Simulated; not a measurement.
```yaml
crystal:
  periodic: [false, false, false]
  atoms:
    - {symbol: O, position_ang: [3.193715, -0.933531, -1.482754]}
    - {symbol: P, position_ang: [2.640353, 0.023474, -0.461476]}
    - {symbol: O, position_ang: [2.931603, 1.608736, -0.814865]}
    - {symbol: O, position_ang: [3.272755, -0.181791, 1.048638]}
    - {symbol: C, position_ang: [0.842212, 0.009983, -0.144582]}
    - {symbol: C, position_ang: [0.436443, 1.048852, 0.928683]}
    - {symbol: C, position_ang: [-1.089219, 0.983127, 1.145144]}
    - {symbol: C, position_ang: [-1.482770, -0.429394, 1.620546]}
    - {symbol: C, position_ang: [-1.081321, -1.464979, 0.551593]}
    - {symbol: C, position_ang: [-1.803890, -1.147128, -0.772078]}
    - {symbol: C, position_ang: [-1.411244, 0.265210, -1.247860]}
    - {symbol: C, position_ang: [-1.812599, 1.300450, -0.178539]}
    - {symbol: C, position_ang: [0.111524, 0.326742, -1.474327]}
    - {symbol: C, position_ang: [0.442673, -1.409828, 0.331760]}
    - {symbol: H, position_ang: [3.592099, 1.637395, -1.535185]}
    - {symbol: H, position_ang: [4.053842, -0.764384, 0.968521]}
    - {symbol: H, position_ang: [0.738454, 2.065173, 0.600216]}
    - {symbol: H, position_ang: [0.972552, 0.837283, 1.877275]}
    - {symbol: H, position_ang: [-1.375171, 1.730347, 1.916035]}
    - {symbol: H, position_ang: [-2.577473, -0.478083, 1.807243]}
    - {symbol: H, position_ang: [-0.980135, -0.661567, 2.584430]}
    - {symbol: H, position_ang: [-1.359228, -2.484491, 0.894549]}
    - {symbol: H, position_ang: [-2.904647, -1.210388, -0.631108]}
    - {symbol: H, position_ang: [-1.532956, -1.898923, -1.544604]}
    - {symbol: H, position_ang: [-1.927390, 0.495169, -2.204399]}
    - {symbol: H, position_ang: [-2.913447, 1.284032, -0.025366]}
    - {symbol: H, position_ang: [-1.549474, 2.324609, -0.521292]}
    - {symbol: H, position_ang: [0.422763, -0.402702, -2.251904]}
    - {symbol: H, position_ang: [0.411683, 1.334514, -1.830920]}
    - {symbol: H, position_ang: [0.757513, -2.158059, -0.426264]}
    - {symbol: H, position_ang: [0.980774, -1.649844, 1.272869]}
basis:
  gaussian: {orbitals: def2-TZVP}
magnetization: {spin_polarized: true, initial_magnetization: 2}
hamiltonian: {xc: pbe0, dispersion: d4}
scf: {omitted_lower_state_checks: [starts]}
output: {orbitals: {seedname: orbitals}}
```

```sh
$ dft run in.yaml --threads 4 --pin off --events-out ev --progress --plain --max-ram 6963MiB
```

Question: Does this run fit into the memory that it is given?

Answer: No. It has 542 basis functions, and the program plans for 10 GiB where 7 GiB are given.

The PBE0-D4/def2-TZVP single point behind this (31 atoms in its input) lasted 19 s of wall time on 4 threads of Arm Neoverse V1. The host was shared with other jobs. The program was a development build.
